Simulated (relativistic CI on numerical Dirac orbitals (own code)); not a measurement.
Line list: Electric-dipole lines, Fr³⁵⁺

Calculated at this level of theory: Dirac-Coulomb-Breit CI, separate exchange-only KLI orbitals for each configuration, model QED, unscaled Slater integrals (own radial code, finite nucleus).

Configurations in the expansion (outside the closed core [Ar] 3d10): 4s²4p⁶4d¹⁰4f⁶, 4s²4p⁶4d⁹4f⁷, 4s²4p⁶4d¹⁰4f⁵5s, 4s²4p⁶4d¹⁰4f⁵5p, 4s²4p⁶4d¹⁰4f⁴5s², 4s²4p⁵4d¹⁰4f⁷, 4s²4p⁶4d¹⁰4f⁴5s5p, 4s²4p⁶4d¹⁰4f⁵6p, 4p⁶4d¹⁰4f⁸. Levels of other configurations are missing.

```csv
λ vac (nm),Lower,Upper,A (s⁻¹),gf,Branching (%)
4.6898,4s²4p⁶4d¹⁰4f⁶ ⁵G6 [5],4s²4p⁶4d¹⁰4f⁵5s ³L°7 [393],2.58e+06,1.28e-05,6.9
4.7481,4s²4p⁶4d¹⁰4f⁶ ⁵G6 [5],4s²4p⁶4d¹⁰4f⁵5s ⁵F°5 [370],1.08e+06,4.01e-06,2.8
4.7727,4s²4p⁶4d¹⁰4f⁶ ⁵G6 [5],4s²4p⁶4d¹⁰4f⁵5s ⁵I°7 [361],3.63e+06,1.86e-05,10.9
4.8782,4s²4p⁶4d¹⁰4f⁶ ³M10 [17],4s²4p⁶4d¹⁰4f⁵5s ⁵K°9 [392],1.58e+06,1.07e-05,11.9
5.0206,4s²4p⁶4d¹⁰4f⁶ ⁵L9 [24],4s²4p⁶4d¹⁰4f⁵5s ³M°9 [353],4.14e+06,2.97e-05,18.5
5.0833,4s²4p⁶4d¹⁰4f⁶ ⁵K8 [32],4s²4p⁶4d¹⁰4f⁵5s ³L°7 [348],2.70e+06,1.57e-05,9.5
5.1348,4s²4p⁶4d¹⁰4f⁶ ⁵D3 [20],4s²4p⁶4d¹⁰4f⁵5s ⁵H°4 [317],3.10e+06,1.10e-05,7.6
5.1377,4s²4p⁶4d¹⁰4f⁶ ⁵D3 [26],4s²4p⁶4d¹⁰4f⁵5s ⁵P°2 [328],6.49e+06,1.28e-05,17.0
5.1455,4s²4p⁶4d¹⁰4f⁶ ⁵G4 [31],4s²4p⁶4d¹⁰4f⁵5s ⁵F°5 [333],3.89e+06,1.70e-05,8.9
5.1719,4s²4p⁶4d¹⁰4f⁶ ⁵I6 [33],4s²4p⁶4d¹⁰4f⁵5s ⁵H°5 [329],3.38e+06,1.49e-05,8.6
5.1989,4s²4p⁶4d¹⁰4f⁶ ⁵I8 [41],4s²4p⁶4d¹⁰4f⁵5s ⁵M°7 [331],5.89e+06,3.58e-05,28.2
5.2453,4s²4p⁶4d¹⁰4f⁶ ³H4 [13],4s²4p⁶4d¹⁰4f⁵5s ⁵H°3 [302],3.81e+06,1.10e-05,13.0
5.2741,4s²4p⁶4d¹⁰4f⁶ ³K7 [79],4s²4p⁶4d¹⁰4f⁵5s ³L°7 [348],7.80e+06,4.88e-05,27.6
5.2818,4s²4p⁶4d¹⁰4f⁶ ⁵I5 [27],4s²4p⁶4d¹⁰4f⁵5s ⁷F°4 [311],2.92e+06,1.10e-05,12.0
5.2880,4s²4p⁶4d¹⁰4f⁶ ⁵I6 [33],4s²4p⁶4d¹⁰4f⁵5s ⁵H°5 [313],4.29e+06,1.98e-05,12.4
5.3592,4s²4p⁶4d¹⁰4f⁶ ³H5 [45],4s²4p⁶4d¹⁰4f⁵5s ⁵H°5 [313],3.70e+06,1.75e-05,10.7
5.4144,4s²4p⁶4d¹⁰4f⁶ ³H4 [13],4s²4p⁶4d¹⁰4f⁵5s ⁷H°3 [297],4.11e+06,1.26e-05,17.9
5.4333,4s²4p⁶4d¹⁰4f⁶ ³F4 [40],4s²4p⁶4d¹⁰4f⁵5s ⁵H°3 [302],4.65e+06,1.44e-05,15.9
5.4950,4s²4p⁶4d¹⁰4f⁶ ³K8 [78],4s²4p⁶4d¹⁰4f⁵5s ⁷H°7 [312],6.67e+06,4.53e-05,34.2
5.5053,4s²4p⁶4d¹⁰4f⁶ ³M10 [154],4s²4p⁶4d¹⁰4f⁵5s ¹N°10 [359],6.67e+06,6.36e-05,36.4
```

Terms are leading LS components. Brackets give the number of a level in order of energy, since labels repeat. The list gives strong lines, with weight on those to low levels, without lines whose two gauges differ by over a factor of 2.5, among the lowest 400 of 9685 levels, so that lines to higher ones, which can be the strongest, are missing. Levels whose partners in the same complex of configurations lie outside the list can be far off, and so can their lines. Rates are taken at the computed energies, electric ones in the length gauge.

At this charge energies of transitions that change n are usually good to better than 1 %, and those within a shell (Δn = 0) to a few per cent. Terms inside the open d or f shell come out 10 to 20 % too wide with unscaled integrals.

LS names give the leading component of a level, which can be under half, so a name can repeat, a term be missing and a line seem to break the LS rules.

The run behind this took 23 s of wall time on one thread (processor not recorded).
